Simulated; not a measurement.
All-electron atom: neutral hassium in [Rn] 5f14 6d6 7s2. Method: Dirac Kohn-Sham, exchange-only LDA, spin-unpolarised, spherical densities, finite nucleus; open shells fill j = l - 1/2 first; Fermi nuclear charge, rms radius 5.97 fm (estimated from 0.836 A^(1/3) + 0.57 fm); computed with a radial shooting solver on a logarithmic mesh with Libxc functionals.

Radial electron density D(r) = 4 pi r^2 rho(r):

r (bohr)   D(r) (e/bohr)
0.0006361          35.35
0.0007464          42.43
0.0008759          50.63
0.00102            59.55
0.001197           70.18
0.001393           81.45
0.001635           94.49
0.001918           108.6
0.002233           122.6
0.002621           137.6
0.003076           152.2
0.003581           165.0
0.004202           176.3
0.004931           184.4
0.00574            188.5
0.006736           188.3
0.007842           184.2
0.009203           176.7
0.0108             168.1
0.01257            161.7
0.01475            159.9
0.01731            165.5
0.02016            177.8
0.02365            195.0
0.02776            210.5
0.03232            217.1
0.03792            211.7
0.04415            197.4
0.05181            182.6
0.0608             180.0
0.07078            192.7
0.08306            212.2
0.09747            218.4
0.1135             201.4
0.1332             169.8
0.155              150.2
0.1819             154.3
0.2135             167.9
0.2485             162.5
0.2916             129.6
0.3422             90.25
0.3984             69.48
0.4676             66.29
0.5487             66.30
0.6388             59.23
0.7496             46.42
0.8727             34.65
1.024              25.11
1.202              17.95
1.399              12.69
1.642              8.594
1.927              5.808
2.243              4.024
2.632              2.678
3.089              1.668
3.596             0.9636
4.22              0.4724
4.912             0.2064
5.765            0.07223
6.765            0.02066
7.876           0.005147
9.242          0.0009552

D(r) has 5 maxima, at r = 0.00617, 0.0328, 0.0944, 0.224, 0.515 bohr, and minima at 0.0143, 0.0575, 0.163, 0.449 bohr, inside which lie 2.21, 10.61, 30.30, 63.82 electrons.

Run time: the run behind this took 0.2 s of wall time on one thread (processor not recorded).
